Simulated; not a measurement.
Initial-state core-level shifts of the astatine ion At+ when its valence configuration changes from [Hg] 6p4. Calculated with a radial shooting solver on a logarithmic mesh with Libxc functionals: Dirac Kohn-Sham, PBE, spin-unpolarised, spherical densities, point nucleus; open shells fill j = l - 1/2 first. Shifts are changes of the shell-averaged eigenvalues in eV (positive: less bound).

valence                          1s       2s       3d       5p
[Xe] 4f14 5d10 6s1 6p5       -2.083   -2.013   -2.018   -1.959
[Xe] 4f14 5d10 6s1.5 6p4.5   -1.050   -1.015   -1.018   -0.988
[Xe] 4f12 5d10 6s2 6p6      -46.593  -50.416  -54.959  -19.821
[Xe] 4f14 5d9 6s2 6p5        -6.991   -7.293   -7.192   -5.942
[Xe] 4f13 5d10 6s2 6p5      -22.936  -24.796  -27.039   -9.869
[Xe] 4f14 5d9.5 6s2 6p4.5    -3.488   -3.636   -3.588   -2.981
[Xe] 4f13.5 5d10 6s2 6p4.5  -11.377  -12.294  -13.408   -4.924

Timing: 8 timed runs behind this took 0.19 to 0.21 s of wall time each (median 0.2 s), on one thread (processor not recorded).
